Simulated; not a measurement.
The nuclear charge of the mendelevium ion Md+ is varied continuously with 100 electrons held in [Rn] 5f13 7s1. Calculated with a radial shooting solver on a logarithmic mesh with Libxc functionals: scalar-relativistic Kohn-Sham, LDA (Slater exchange, Perdew-Wang correlation), spin-unpolarised, spherical densities, finite nucleus; Fermi nuclear charge, rms radius 5.89 fm (estimated from 0.836 A^(1/3) + 0.57 fm). By the Hellmann-Feynman theorem dE/dZ = E(electron-nucleus)/Z, the electronic potential at the nucleus (averaged over a nucleus of fixed radius). The scalar-relativistic energy here is not variational (the density holds large components alone), so the two differ by a part that grows with Z.

| Z | E (hartree) | E(electron-nucleus)/Z (hartree) | HOMO | e(HOMO) (eV) | <r> HOMO (bohr) |
|---|---|---|---|---|---|
| 100.5 | -35131.4800 | -900.894 | 5f | -6.084 | 1.135 |
| 100.6 | -35223.0766 | -902.528 | 7s | -7.036 | 3.646 |
| 100.7 | -35314.8427 | -904.163 | 7s | -7.744 | 3.583 |
| 100.8 | -35406.7786 | -905.800 | 7s | -8.470 | 3.523 |
| 100.9 | -35498.8844 | -907.439 | 7s | -9.213 | 3.466 |
| 101 | -35591.1603 | -909.080 | 7s | -9.973 | 3.413 |
| 101.1 | -35683.6066 | -910.723 | 7s | -10.748 | 3.363 |
| 101.2 | -35776.2236 | -912.369 | 7s | -11.540 | 3.315 |
| 101.3 | -35869.0113 | -914.016 | 7s | -12.346 | 3.269 |
| 101.4 | -35961.9702 | -915.665 | 7s | -13.166 | 3.225 |
| 101.5 | -36055.1004 | -917.317 | 7s | -14.001 | 3.184 |
| 101.6 | -36148.4022 | -918.971 | 7s | -14.849 | 3.144 |
| 101.7 | -36241.8758 | -920.627 | 7s | -15.711 | 3.106 |
| 101.8 | -36335.5215 | -922.286 | 7s | -16.587 | 3.069 |
| 101.9 | -36429.3396 | -923.947 | 7s | -17.475 | 3.034 |
| 102 | -36523.3303 | -925.611 | 7s | -18.376 | 3.000 |

The central difference of E at Z = 101 is -923.611 hartree, to compare with the third column; the second derivative is -17 hartree.

Time and hardware: 16 timed runs behind this needed 0.17 to 0.19 s of wall time each (median 0.18 s), on one thread (processor not recorded).
